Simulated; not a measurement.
Bh V, configuration [Rn] 5f14 6d3. Method: Dirac Kohn-Sham, PBEsol, spin-unpolarised, spherical densities, finite nucleus; open shells are shared between the two j in proportion to 2j + 1; Fermi nuclear charge, rms radius 5.97 fm (estimated from 0.836 A^(1/3) + 0.57 fm); computed with a radial shooting solver on a logarithmic mesh with Libxc functionals.

Radial electron density D(r) = 4 pi r^2 rho(r):

r (bohr)   D(r) (e/bohr)
0.0008758          47.68
0.001187           65.91
0.001622           89.35
0.002215           116.8
0.003027           145.5
0.004135           170.4
0.005649           184.4
0.007656           182.5
0.01046            168.0
0.01429            157.3
0.01952            170.9
0.02667            203.3
0.03643            212.6
0.04937            185.3
0.06745            183.5
0.09215            215.6
0.1259             181.0
0.172              146.9
0.235              165.7
0.3184             108.6
0.435              64.60
0.5943             62.52
0.8119             40.15
1.109              21.35
1.503              9.790
2.054              3.018
2.806             0.5800
3.833            0.05433
5.237           0.001499

D(r) has 5 maxima, at r = 0.00632, 0.0334, 0.0951, 0.228, 0.523 bohr, and minima at 0.0144, 0.0584, 0.165, 0.456 bohr, inside which lie 2.18, 10.63, 30.33, 63.71 electrons.

Time and hardware: the calculation behind this needed 0.29 s (wall time) on one thread (processor not recorded).
